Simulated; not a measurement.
Results of a calculation; reference values are marked as such.
The protactinium ion Pa+, configuration [Rn] 7s2 7p2 (not the ground configuration). Code: a radial shooting solver on a logarithmic mesh with Libxc functionals. Model: scalar-relativistic Kohn-Sham, SCAN, spin-unpolarised, spherical densities, finite nucleus; meta-GGA in the generalised Kohn-Sham scheme; Fermi nuclear charge, rms radius 5.6995 fm.

Local quantities along the radius. ELF = 1/(1 + alpha^2) is the electron localisation function; alpha = (tau - tau_W)/tau_unif compares the Pauli kinetic energy density with that of the uniform gas; 4 pi r^2 rho is in e/bohr. tau is taken from the large components.

r (bohr),ELF,alpha,4 pi r^2 rho
0.0006463,1.000,0.01824,11.52
0.0007584,1.000,0.01915,14.36
0.00089,1.000,0.02026,17.84
0.001044,1.000,0.02162,22.05
0.001226,0.999,0.02329,27.11
0.001438,0.999,0.02538,33.14
0.001688,0.999,0.02801,40.21
0.001981,0.999,0.03136,48.40
0.002324,0.999,0.03570,57.71
0.002728,0.998,0.04141,68.03
0.003201,0.998,0.04909,79.17
0.003756,0.996,0.05963,90.75
0.004408,0.994,0.07447,102.2
0.005173,0.991,0.09596,112.8
0.006071,0.984,0.1280,121.7
0.007124,0.970,0.1770,128.0
0.00836,0.939,0.2540,130.9
0.009811,0.876,0.3763,130.2
0.01151,0.757,0.5668,126.3
0.01351,0.587,0.8395,120.9
0.01586,0.425,1.162,116.3
0.01861,0.342,1.386,115.6
0.02183,0.352,1.357,121.4
0.02562,0.448,1.110,134.4
0.03007,0.591,0.8319,152.2
0.03529,0.704,0.6488,169.1
0.04141,0.745,0.5855,178.1
0.04859,0.703,0.6499,174.5
0.05702,0.567,0.8746,160.5
0.06692,0.403,1.217,145.5
0.07853,0.352,1.356,141.1
0.0929,0.465,1.073,152.2
0.109,0.634,0.7596,167.6
0.1279,0.708,0.6415,169.4
0.1501,0.635,0.7582,149.1
0.1762,0.414,1.189,119.4
0.2067,0.301,1.522,103.5
0.2426,0.442,1.125,109.7
0.2847,0.657,0.7224,121.7
0.3341,0.718,0.6270,116.2
0.3921,0.623,0.7772,90.17
0.4601,0.407,1.206,61.13
0.54,0.323,1.447,44.49
0.6336,0.476,1.049,38.86
0.7436,0.649,0.7360,34.68
0.8726,0.603,0.8112,26.97
1.024,0.431,1.150,18.75
1.202,0.379,1.281,13.34
1.41,0.481,1.038,10.23
1.655,0.644,0.7435,7.724
1.942,0.512,0.9767,5.088
2.279,0.251,1.727,3.047
2.674,0.136,2.516,2.018
3.138,0.350,1.361,1.693
3.683,0.635,0.7579,1.459
4.322,0.722,0.6204,1.074
5.072,0.615,0.7915,0.6207
5.952,0.380,1.277,0.2739
6.985,0.123,2.670,0.08934
8.197,0.023,6.569,0.02105
9.619,0.003,19.51,0.003488
11.29,0.000,74.15,0.0003892

On this mesh the ELF has minima near r = 0.019, 0.079, 0.21, 0.54, 1.2, 2.7 bohr, which separate the shells, and maxima near 0.041 (0.74), 0.13 (0.71), 0.33 (0.72), 0.74 (0.65), 1.7 (0.64), 4.3 (0.72).

Run time: the calculation behind this took 0.27 s of wall time on one thread of Arm Neoverse N1. The host was shared with other jobs, which can slow a run.
